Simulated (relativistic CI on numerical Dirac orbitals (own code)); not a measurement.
# Calculated levels, Fr II

Computed by Dirac-Coulomb-Breit CI, KLI orbitals optimised for each configuration, model QED (radiative potential, 1s self-energy scaled to tabulated hydrogen-like ionisation energies), valence Slater integrals scaled by 0.85, P86 correlation energy added to each configuration (own radial code, finite nucleus).

CI space (outside the closed core [Xe] 4f14 5d10): 6s2 6p6, 6s2 6p5 6d, 6s2 6p5 7s, 6s2 6p5 7p, 6s2 6p5 8s, 6s2 6p5 7d, 6s2 6p5 5f, 6s2 6p5 8p, 6s2 6p5 6f, 6s2 6p5 8d, 6s2 6p5 5g, 6s2 6p5 7f, 6s 6p6 6d, 6s2 6p5 8f. Double excitations out of closed p, d and f shells are left out; levels of such configurations are missing from the list, as are those of other unlisted configurations, and high levels can miss mixing partners.

| No. | Configuration | Term | J | E (cm⁻¹) | % | jj configuration (%) |
| --- | --- | --- | --- | --- | --- | --- |
| 1 | 6s2 6p6 | 1S | 0 | 0.0 | 100 | closed (100) |
| 2 | 6s2 6p5 7s | 3P° | 2 | 89710.4 | 94 | 6p3/2^3 7s (94) |
| 3 | 6s2 6p5 7s | 1P° | 1 | 91808.5 | 55 | 6p3/2^3 7s (89) |
| 4 | 6s2 6p5 6d | 3P° | 0 | 96762.0 | 99 | 6p3/2^3 6d3/2 (99) |
| 5 | 6s2 6p5 6d | 3P° | 1 | 99458.2 | 77 | 6p3/2^3 6d3/2 (73) |
| 6 | 6s2 6p5 6d | 3F° | 4 | 101141.6 | 100 | 6p3/2^3 6d5/2 (100) |
| 7 | 6s2 6p5 6d | 3P° | 2 | 102479.3 | 55 | 6p3/2^3 6d5/2 (73) |
| 8 | 6s2 6p5 6d | 3F° | 3 | 102914.4 | 61 | 6p3/2^3 6d3/2 (98) |
| 9 | 6s2 6p5 6d | 1D° | 2 | 105034.4 | 47 | 6p3/2^3 6d3/2 (78) |
| 10 | 6s2 6p5 6d | 3D° | 3 | 106471.0 | 63 | 6p3/2^3 6d5/2 (98) |
| 11 | 6s2 6p5 7p | 3S | 1 | 109665.6 | 57 | 6p3/2^3 7p1/2 (86) |
| 12 | 6s2 6p5 7p | 3D | 2 | 110590.7 | 51 | 6p3/2^3 7p1/2 (99) |
| 13 | 6s2 6p5 7p | 3D | 3 | 113679.1 | 100 | 6p3/2^3 7p3/2 (100) |
| 14 | 6s2 6p5 7p | 1P | 1 | 114227.7 | 64 | 6p3/2^3 7p3/2 (86) |
| 15 | 6s2 6p5 6d | 3D° | 1 | 114707.4 | 44 | 6p3/2^3 6d5/2 (67) |
| 16 | 6s2 6p5 7p | 3P | 2 | 115278.6 | 71 | 6p3/2^3 7p3/2 (99) |
| 17 | 6s2 6p5 7p | 1S | 0 | 117646.3 | 62 | 6p3/2^3 7p3/2 (98) |
| 18 | 6s2 6p5 8s | 3P° | 2 | 130356.2 | 96 | 6p3/2^3 8s (96) |
| 19 | 6s2 6p5 8s | 1P° | 1 | 130780.4 | 49 | 6p3/2^3 8s (74) |
| 20 | 6s2 6p5 7s | 3P° | 0 | 131429.6 | 97 | 6p1/2 6p3/2^4 7s (97) |
| 21 | 6s2 6p5 7s | 3P° | 1 | 132460.0 | 47 | 6p1/2 6p3/2^4 7s (75) |
| 22 | 6s2 6p5 7d | 3P° | 0 | 134432.1 | 97 | 6p3/2^3 7d3/2 (97) |
| 23 | 6s2 6p5 7d | 3P° | 1 | 134689.0 | 79 | 6p3/2^3 7d3/2 (68) |
| 24 | 6s2 6p5 7d | 3F° | 3 | 135356.9 | 55 | 6p3/2^3 7d3/2 (98) |
| 25 | 6s2 6p5 7d | 3P° | 2 | 135357.4 | 47 | 6p3/2^3 7d5/2 (61) |
| 26 | 6s2 6p5 7d | 3F° | 4 | 135376.0 | 100 | 6p3/2^3 7d5/2 (100) |
| 27 | 6s2 6p5 7d | 1D° | 2 | 135960.8 | 55 | 6p3/2^3 7d3/2 (65) |
| 28 | 6s2 6p5 7d | 3D° | 3 | 136660.2 | 67 | 6p3/2^3 7d5/2 (99) |
| 29 | 6s2 6p5 5f | 3D | 1 | 137173.0 | 95 | 6p3/2^3 5f5/2 (95) |
| 30 | 6s2 6p5 5f | 3D | 2 | 137581.1 | 61 | 6p3/2^3 5f7/2 (46) |

Energies count from the lowest computed level; ° marks odd parity. Filled j subshells are mostly left out of the jj labels.

The mean weight of the leading LS term, summed over parents, in these 30 levels is 71 %, and that of the leading jj configuration (from the same eigenvectors) 87 %, so jj coupling describes them better and the LS labels are nominal.

For a near-neutral ion this model can misplace configurations by up to about 10,000 cm⁻¹ (more where the count of f electrons changes) and terms by 10 to 25 % of their spread. Rates follow the energies as ν³ (E1, M1) or ν⁵ (E2), so they and the lifetimes can be off by large factors. The fine structure of a lone outer electron comes out too small, for d and f at times inverted, and misplaced configurations move strength between like terms.

LS names give the leading component of a level, which can be under half, so a name can repeat, a term be missing and a line seem to break the LS rules.

Timing: the run behind this needed 3.6 s of wall time on one thread of Arm Neoverse N1. The host was shared with other jobs.
